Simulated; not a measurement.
Species: Bh3+. Configuration: [Rn] 5f12 6d4 7p2 (not the ground configuration).

Method: Dirac Kohn-Sham, PBE, spin-unpolarised, spherical densities, finite nucleus; open shells fill j = l - 1/2 first; Fermi nuclear charge, rms radius 5.97 fm (estimated from 0.836 A^(1/3) + 0.57 fm); computed with a radial shooting solver on a logarithmic mesh with Libxc functionals.

Energy parts (hartree):
| part | energy |
|---|---|
| total | -41787.5187 |
| kinetic | 56860.9427 |
| electron-nucleus | -112966.1545 |
| Hartree | 14956.1686 |
| exchange-correlation | -638.4754 |

Orbitals (lengths in bohr, moments of r in powers of bohr):
| orbital | occ. | eigenvalue (hartree) | <r^2> |
|---|---|---|---|
| 1s1/2 | 2 | -6221.516 | 0.0001653 |
| 2s1/2 | 2 | -1237.839 | 0.002367 |
| 2p1/2 | 2 | -1203.278 | 0.001554 |
| 2p3/2 | 4 | -894.9496 | 0.002705 |
| 3s1/2 | 2 | -328.4764 | 0.01551 |
| 3p1/2 | 2 | -311.8576 | 0.01364 |
| 3p3/2 | 4 | -238.1015 | 0.01962 |
| 3d3/2 | 4 | -212.0431 | 0.01443 |
| 3d5/2 | 6 | -198.7308 | 0.01597 |
| 4s1/2 | 2 | -92.46326 | 0.07004 |
| 4p1/2 | 2 | -84.47761 | 0.06835 |
| 4p3/2 | 4 | -63.85448 | 0.09292 |
| 4d3/2 | 4 | -51.36523 | 0.08902 |
| 4d5/2 | 6 | -47.87763 | 0.09620 |
| 4f5/2 | 6 | -31.44818 | 0.08400 |
| 4f7/2 | 8 | -30.44246 | 0.08720 |
| 5s1/2 | 2 | -24.03392 | 0.2762 |
| 5p1/2 | 2 | -20.56805 | 0.2892 |
| 5p3/2 | 4 | -14.87499 | 0.3908 |
| 5d3/2 | 4 | -9.80365 | 0.4510 |
| 5d5/2 | 6 | -8.97126 | 0.4886 |
| 6s1/2 | 2 | -5.14368 | 1.190 |
| 6p1/2 | 2 | -3.95863 | 1.384 |
| 5f5/2 | 6 | -3.11245 | 0.7365 |
| 5f7/2 | 6 | -2.95235 | 0.7718 |
| 6p3/2 | 4 | -2.83229 | 1.982 |
| 6d3/2 | 4 | -1.45775 | 3.263 |
| 6d5/2 | 0 | -1.35684 | 3.606 |
| 7p1/2 | 2 | -1.00811 | 7.872 |
| 7p3/2 | 0 | -0.82729 | 10.82 |

The highest occupied level is 7p1/2 at -27.432 eV. The configuration is held as typed, so some empty levels lie below it. The electron density at the nucleus is 2.244e+07 e/bohr^3.

Time and hardware: the run behind this took 0.29 s (wall time) on one thread (processor not recorded).
